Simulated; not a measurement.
Reactions of C2H9NSn (`CN[CH2][SnH3]`).

Program: an electronic-structure code. Geometries: PBE0-D4/def2-TZVP. ΔE: electronic, gas phase. CBS: MP2 limit from def2 TZ/QZ plus the TZ coupled-cluster correction, frozen cores. This one scheme is used for every species. DFT in def2-TZVPP. B3LYP here is the variant with VWN-RPA as its local correlation; programs differ in this. Elements past krypton have def2 core potentials. For Ge, Mg, Sn outer-core shells are correlated without core-valence functions, which leaves a few kJ/mol of doubt a bond. Scalar relativity is left out up to krypton. One conformer a species, not always the lowest.

| reaction | HF/CBS(def2) (kJ/mol) | B3LYP-D4 (kJ/mol) | CCSD/CBS(def2) (kJ/mol) | B2PLYP (kJ/mol) |
| --- | --- | --- | --- | --- |
| `CN[CH2][SnH3]` + `[SiH3]Cl` → `Cl[SiH2][SnH3]` + `CNC` | -52 | -55 | -50 | -51 |
| `CN[CH2][SnH3]` + `N[SiH3]` → `[SiH3][NH][SnH3]` + `CNC` | -45 | -32 | -33 | -32 |
| `CN[CH2][SnH3]` + `[OH][Mg][SH]` → `C[S][Mg][OH]` + `N[CH2][SnH3]` | 12 | 9 | 9 | 9 |
| `CN[CH2][SnH3]` + `[GeH3][c]1ccccc1` → `[SnH3][c]1ccccc1` + `CN[CH2][GeH3]` | -1 | 0 | 0 | 0 |
| `CN[CH2][SnH3]` + `NCF` → `N[CH](F)[SnH3]` + `CNC` | 18 | 11 | 16 | 13 |
| `CN[CH2][SnH3]` + H–F → `F[CH2][SnH3]` + CH₃NH₂ | 15 | 28 | 40 | 29 |

(1) Give the CCSD(T)/CBS values in the same order. (Estimate.)

Largest T1 diagnostic: 0.013, for `N[CH](F)[SnH3]`.

## Answers

(1) The calculation gave: -49, -32, 9, 0, 16, 43 kJ/mol.

Wall-clock times of runs on species here: PBE0-D4/def2-TZVP vibrational analysis (14 runs), 1.2 s to 3.5 min each. They ran on 2 to 4 threads of various AMD EPYC, Arm Neoverse and Intel Xeon processors (where recorded), plus one NVIDIA H100 GPU for 2 of the runs. Some shared hosts and GPUs; development build.
